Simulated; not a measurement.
Pulling on the Ge1–H3 bond in GeH4O (SMILES [OH][GeH3]) (multiplicity 1 held, fragments rigid). Energies count from the point at 1.542 Å.
Geometry at that point (charge 0, multiplicity 1):
```csv
atom,x (Å),y (Å),z (Å)
Ge,-0.3290,0.0681,0.0733
O,1.3571,-0.3572,-0.3717
H,-0.5445,-0.1551,1.5839
H,-1.1863,-0.8852,-0.7652
H,-0.6085,1.5428,-0.2811
H,2.0121,0.1748,0.0902
```

R- and RO- levels are restricted; in cc, def2 and unpolarised 6-31G sets they are followed outwards from rest. U- levels take the lowest unrestricted solution at each point, which mixes spins at long bonds. Levels need not reach the same state.

Correlated levels freeze the cores. Filled d and f shells under p-block atoms count as core.

Codes used: the program. Each number belongs to the level named beside it.

Q: One of these levels gives 75.93 kcal/mol for the energy at R = 4.935 Å. Which?
(A) U-SCS-MP2/cc-pVDZ
(B) R-CCSD/cc-pVDZ
(C) R-CCSD(T)/cc-pVDZ

A: C, R-CCSD(T)/cc-pVDZ. The others give 85.03 (U-SCS-MP2/cc-pVDZ), 96.56 (R-CCSD/cc-pVDZ). With the bond pulled this far, coupled cluster on a restricted reference fails: R-CCSD ends too high and the (T) correction overshoots, leaving R-CCSD(T) too low, so neither value is the bond's true energy.

Doubts at one or more of the structures used: a spin-contaminated determinant (U-SCS-MP2/cc-pVDZ); other coupled-cluster roots lie near (R-CCSD/cc-pVDZ, R-CCSD(T)/cc-pVDZ); T1 above 0.05 (R-CCSD/cc-pVDZ, R-CCSD(T)/cc-pVDZ); a restricted determinant that unrestricted orbitals would lower (R-CCSD/cc-pVDZ, R-CCSD(T)/cc-pVDZ).
